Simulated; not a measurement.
```yaml
crystal:
  periodic: [false, false, false]
  atoms:
    - {symbol: Al, position_ang: [0.868656, 1.745323, -1.357679]}
    - {symbol: H, position_ang: [2.180251, 2.525614, -1.772358]}
    - {symbol: H, position_ang: [-0.574154, 2.073767, -1.941709]}
    - {symbol: O, position_ang: [1.095009, 0.506333, -0.214215]}
    - {symbol: C, position_ang: [0.364600, -0.469928, 0.495057]}
    - {symbol: C, position_ang: [-0.264670, -1.469118, -0.469128]}
    - {symbol: C, position_ang: [-0.671857, 0.188415, 1.398176]}
    - {symbol: H, position_ang: [1.089284, -1.011716, 1.134385]}
    - {symbol: H, position_ang: [-1.014430, -0.968068, -1.105835]}
    - {symbol: H, position_ang: [-0.768137, -2.285672, 0.072691]}
    - {symbol: H, position_ang: [0.505783, -1.911378, -1.119657]}
    - {symbol: H, position_ang: [-0.189378, 0.917307, 2.067603]}
    - {symbol: H, position_ang: [-1.428568, 0.716653, 0.792861]}
    - {symbol: H, position_ang: [-1.192378, -0.557523, 2.019808]}
basis:
  gaussian: {orbitals: STO-3G, final_grid: {core_spheres: 1, valence_spheres: 1, degree: 3}}
total_charge: 1
magnetization: {spin_polarized: true, initial_magnetization: 1}
hamiltonian: {xc: {name: PBE}}
```

```sh
$ dft run in.yaml --threads 2 --pin off --events-out ev --progress --plain --max-ram 22528MiB --backend cpu
```

Shortened log:

```
Functional definition: PBE
511 factors; integrals over basis functions are off by at most 3.0e-5 eV
mean field evaluation 1: about -11730.8144 eV, gradient 2.7e1 eV
mean field evaluation 2: about -11608.5969 eV, gradient 1.2e2 eV
mean field evaluation 4: about -11738.0297 eV, gradient 1.2e1 eV
mean field evaluation 8: about -11738.9358 eV, gradient 4.7e-1 eV
mean field evaluation 16: about -11704.3572 eV, gradient 4.1e-2 eV
mean field evaluation 32: about -11704.4698 eV, gradient 1.2e0 eV
mean field -11704.51211114 eV, -430.1328864810 hartree, gradient 1.5e-5 eV, S^2 0.751492; 6 other end points of the search recorded, 0 dependent functions left out
reference -11704.51211238 eV, -430.1328865268 hartree; 24, 23 occupied and 14, 15 virtual orbitals, 511 factors
Total energy: -11704.51211238 eV, -430.1328865268 hartree
```

In this input the integration grid is far too coarse. The run converged. The result belongs to that input, not to the species as meant.

Timing: the calculation behind this (14 atoms in its input) took 0.71 s of wall time on 2 threads of AMD EPYC 7R13. The host was shared with other jobs. The program was a development build.
